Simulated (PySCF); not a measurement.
- σ from GIAO-PBE0/pcSseg-1
- GFN2-xTB geometry
- run in PySCF 2.14
- single conformer, no relativistic terms, averaged over atoms made equivalent by symmetry, fast rotation or ring inversion, in vacuum

Referencing at the same level of theory: ¹H (σref 31.72) and ¹³C (σref 186.93) vs TMS. Shifts are as computed. Against solution values, carbons near 30 ppm lie about +3 ppm off and those near 130 ppm about +5 ppm. Of 1211 compounds with measured shifts, 218 miss one by over three times the rms of a fit or turn the order of signals round; such compounds aren't used in these exercises.

**Question.** Order these molecules by the shift of their most deshielded carbon, lowest δ first.
A. CC(C)C(=O)O[SiH2][SiH3]
B. Cc1pccnc1C(F)(F)F
C. C1CC2CCCP2C1
D. C/C=C/P=C/C(C)C

**Answer.** C (45.1 ppm, sp3 CH bonded to P), B (173.4 ppm, substituted aromatic carbon), A (185.5 ppm, carbonyl carbon), D (211.8 ppm, carbon double-bonded to a heavier main-group atom).

**Question.** Order these molecules by the shift of their most deshielded carbon-bound hydrogen, lowest δ first.
A. C/C=C/P=C/C(C)C
B. Cc1pccnc1C(F)(F)F
C. C1CC2CCCP2C1

**Answer.** C (2.69 ppm, hydrogen on an sp3 CH bonded to P), A (8.89 ppm, hydrogen on a carbon double-bonded to a heavier main-group atom), B (9.32 ppm, hydrogen on an aromatic CH next to a ring nitrogen).

**Question.** How many ¹³C and ¹H signals does each give (equivalence by symmetry and fast rotation, but not about amide C–N or C=N bonds)? `Cc1pccnc1C(F)(F)F`, `CC(C)C(=O)O[SiH2][SiH3]`, `C/C=C/P=C/C(C)C`, `C1CC2CCCP2C1`

**Answer.** Cc1pccnc1C(F)(F)F: 6 C, 3 H; CC(C)C(=O)O[SiH2][SiH3]: 3 C, 4 H; C/C=C/P=C/C(C)C: 6 C, 6 H; C1CC2CCCP2C1: 4 C, 7 H.

Cost: 4 timed runs behind this (PBE0/pcSseg-1 NMR shielding; inputs of 16 to 21 atoms) took 41 s to 2.3 min of wall time each, on one thread of Arm Neoverse N1 or Arm Neoverse V1 (where recorded). Some hosts were shared, so the times are rough.
